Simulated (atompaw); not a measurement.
## Plane-wave convergence, PAW (atompaw) potential for Fr (Z = 87)

- Element: francium (Fr)
- Generator: atompaw 4.2.0.5
- Type: PAW
- Functional: LDA (PW92)
- Relativity: scalar-relativistic
- Frozen core: [Xe] 4f14 5d10 6s2
- Valence charge: 7
- Reference configuration: 6p6 6d0.5 7s0.5 7p0
- Partial waves: 7s (bound): rc 3.00 bohr; 7s channel at 1.15 Ry: rc 3.00 bohr; 6p (bound): rc 3.00 bohr; 7p (bound, empty): rc 3.00 bohr; 6d (bound): rc 3.00 bohr; 6d channel at 0.35 Ry: rc 3.00 bohr
- Local potential: bessel scheme, radius 3.00 bohr
- Core correction: smooth core density matched at 1.55 bohr
- Augmentation charge: besselshape compensation charge, radius 2.55 bohr; PAW radius 3.00 bohr; waves and projectors: custom polynom2 7 10 vanderbiltortho

The pseudo-atom Hamiltonian at the reference potential is diagonalised in spherical Bessel functions j_l(qr) that vanish at 20 bohr, with q² up to the cutoff. All-electron valence levels (Ry): 7s -0.1838, 6p -0.9268, 7p -0.0622, 6d -0.0374.

Question: How do the lowest levels (Ry) of each channel move with the cutoff, and are there ghosts?

Answer:

```csv
cutoff (Ry),s #1,s #2,s #3,p #1,p #2,d #1,f #1,Σ f·Δε (mRy)
8,-1.9747,-0.1830,-0.0096,-0.9163,-0.0606,-0.0356,0.0601,63.9
12,-1.9761,-0.1834,-0.0097,-0.9226,-0.0610,-0.0365,0.0601,25.5
15,-1.9761,-0.1836,-0.0098,-0.9245,-0.0611,-0.0365,0.0601,14.2
21,-1.9763,-0.1837,-0.0098,-0.9261,-0.0612,-0.0367,0.0601,4.8
25,-1.9763,-0.1837,-0.0098,-0.9263,-0.0613,-0.0367,0.0601,3.5
35,-1.9763,-0.1838,-0.0098,-0.9266,-0.0613,-0.0367,0.0601,1.2
40,-1.9763,-0.1838,-0.0098,-0.9267,-0.0613,-0.0367,0.0601,0.8
50,-1.9763,-0.1838,-0.0098,-0.9268,-0.0613,-0.0367,0.0601,0.4
400,-1.9763,-0.1838,-0.0098,-0.9268,-0.0613,-0.0367,0.0601,0.0
```

Result: ghost state, extra bound levels that the all-electron valence spectrum of the same l lacks: s at -26.9 eV (a true bound ghost makes a file unfit for plane-wave use); 10 mRy is reached at 18 Ry and 1 mRy at 40 Ry.

Timing: the atompaw run behind this took 14 s (wall time) on one thread (processor not recorded).
